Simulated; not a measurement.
Reaction (isomerisation): `C[Si](N)(N)N` → `NC(N)(N)[SiH3]`

Gas-phase electronic energies from the program, PBE0-D4/def2-TZVP geometries. CCSD(T)/CBS adds triple-zeta CCSD(T) − MP2 to the extrapolated MP2 energy (def2 sets, frozen cores). Functionals use def2-TZVPP. Each species was taken in one conformer, which may not be the lowest.

`C[Si](N)(N)N`:

Cartesian coordinates in Å:
```
C 1.564 -0.345 0.544
Si -0.168 0.010 -0.059
N -0.961 0.779 1.262
N 0.031 0.803 -1.574
N -1.212 -1.297 -0.435
H 2.124 -0.916 -0.200
H 2.122 0.575 0.743
H 1.541 -0.924 1.470
H -0.451 1.406 1.862
H -1.924 1.063 1.179
H 0.799 1.438 -1.715
H -0.776 1.088 -2.106
H -1.070 -1.834 -1.274
H -1.621 -1.847 0.302
```

`NC(N)(N)[SiH3]`:

Cartesian coordinates in Å:
```
N -1.445 -0.194 0.755
C -0.331 -0.040 -0.150
N -0.645 1.117 -0.976
N -0.202 -1.178 -1.064
Si 1.261 0.254 0.881
H -2.267 -0.421 0.200
H -1.289 -0.965 1.392
H -0.949 1.875 -0.378
H 0.157 1.434 -1.508
H 0.293 -0.920 -1.909
H 0.300 -1.947 -0.635
H 1.154 1.456 1.752
H 2.374 0.460 -0.088
H 1.590 -0.932 1.727
```

CCSD(T)/CBS gives +4.13 eV.

Problem. Another level gave +4.08 eV. Which?
A. HF/def2-TZVPP
B. PBE0-D4/def2-TZVPP
C. PBE/def2-TZVPP
D. r2SCAN-D4/def2-TZVPP

Solution. D. r2SCAN-D4 4.08, HF/def2-TZVPP 4.25, PBE 3.78, PBE0-D4 3.94 eV.

Largest T1 diagnostic among the species: 0.011.

From PBE to PBE0 (25 % exact exchange), in def2-TZVPP and without D4, ΔE moves by +0.16 eV. In def2-TZVPP, CCSD(T) changes the Hartree–Fock value by −0.21 eV (the triples alone add −0.06 eV) and MP2 changes it by −0.05 eV.

CCSD(T)/CBS has its own doubt, a few kJ/mol and more with outer-core shells, so smaller differences from it don't rank the levels.

Wall times of runs on species here (14 atoms): PBE0-D4/def2-TZVPP single point (2 runs), 2.9 to 5.5 s each; r2SCAN-D4/def2-TZVPP single point (2 runs), 3.9 to 6.5 s each; PBE0-D4/def2-TZVP relaxation (2 runs), 28 to 60 s each; PBE0-D4/def2-TZVP vibrational analysis, 2.9 min; CCSD(T)/def2-TZVPP single point (2 runs), 2.7 to 3.3 min each. They ran on 4 threads of Intel Xeon Platinum 8259CL or Intel Xeon at 2.8 GHz. The hosts were shared, so the times are rough. The program was a development build.
